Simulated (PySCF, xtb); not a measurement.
One start, two levels: H2Sb (intended: SMILES [SbH2]), every atom displaced at random, sigma 0.30 A.

```xyz
3

Sb    -1.4231    -0.1597     0.4862
H      0.9085    -1.0511     0.7514
H      0.5146     1.2108    -1.2375
```
Charge 0, spin multiplicity 2.

With GFN2-xTB as run in xtb 6.7.1 the first stationary point (minimum) lies 68.8 kcal/mol below the start; the intended bonds are there; point group C2v.

Task: What does PBE-D3(BJ)/def2-SVP with def2 ECPs, unrestricted, density fitting (PySCF) give from the same start?

Result: The same connectivity: the first stationary point (minimum) lies 88.5 kcal/mol below the start; the intended bonds are there; point group C2v.
Bonds (Å): Sb1–H2 1.739, Sb1–H3 1.739; angles (°): H2–Sb1–H3 89.5. Spin–orbit coupling is left out, which matters for heavy atoms.
GFN2-xTB: This xTB method has no spin polarisation; the multiplicity only sets the occupations.
PBE-D3(BJ): <S²> = 0.75. Bonds are judged by distance (1.2 times the sum of covalent radii, 1.32 for bridging hydrogen, 1.5 where pieces are held stiffly; atoms across a flat four-ring of two O, N, S or halogen bridges, and doubly bridged s-block atoms, are not joined).
